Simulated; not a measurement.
Consider the ligand exchange at the Si–Te bond: `[CH3][AlH][Te][SiH3]` + `[OH][GeH2][F]` → `[F][GeH2][O][SiH3]` + `[CH3][AlH][TeH]`.

Calculated with an electronic-structure code (gas phase, PBE0-D4/def2-TZVP geometries, no zero-point term in ΔE). CCSD(T)/CBS adds triple-zeta CCSD(T) − MP2 to the extrapolated MP2 energy (def2 sets, frozen cores). DFT in def2-TZVPP. B3LYP here is the variant with VWN-RPA as its local correlation; programs differ in this. def2 core potentials past Kr. For Ge, Te outer-core shells are correlated without core-valence functions, which leaves a few kJ/mol of doubt a bond. Scalar relativity is left out up to krypton. Each species was taken in one conformer, which may not be the lowest.

(1) Is it downhill or uphill in electronic energy at CCSD(T)/CBS, and by how much? (An estimate is asked.)

(2) What do these levels give: B3LYP-D4, B2PLYP, SCS-MP2/def2-TZVPP, CCSD/def2-TZVPP, CCSD(T)/def2-TZVPP, SCS-MP2/def2-QZVPP? (Estimate.)

Largest T1 diagnostic among the species: 0.012.

## Answers

(1) Computed: Downhill: ΔE = -34.1 kJ/mol.

(2) Computed: B3LYP-D4 -38.3, B2PLYP -41.9, SCS-MP2/def2-TZVPP -41.8, CCSD/def2-TZVPP -44.0, CCSD(T)/def2-TZVPP -39.6, SCS-MP2/def2-QZVPP -39.5 kJ/mol.

In def2-TZVPP, CCSD(T) changes the Hartree–Fock value by +22.2 kJ/mol (the triples alone add +4.4 kJ/mol) and MP2 changes it by +29.0 kJ/mol. From PBE to PBE0 (25 % exact exchange), in def2-TZVPP and without D4, ΔE moves by −4.2 kJ/mol. The D4 term adds +5.6 kJ/mol with B3LYP and +3.1 kJ/mol with PBE0; it sums over pairs of atoms, weighted by their polarisabilities, and B3LYP, whose exchange is more repulsive, gets the larger term.

Wall-clock times of runs on species here (6 to 11 atoms): PBE0-D4/def2-TZVPP single point (4 runs), 1.5 to 5.5 s each on 2 to 4 threads; CCSD(T)/def2-TZVPP single point (4 runs), 2.6 s to 4.3 min each on 2 to 4 threads, plus one NVIDIA H100 GPU for one of the runs. They ran on various AMD EPYC and Arm Neoverse processors (where recorded). Some hosts and some GPUs were shared with other jobs. The program was a development build.
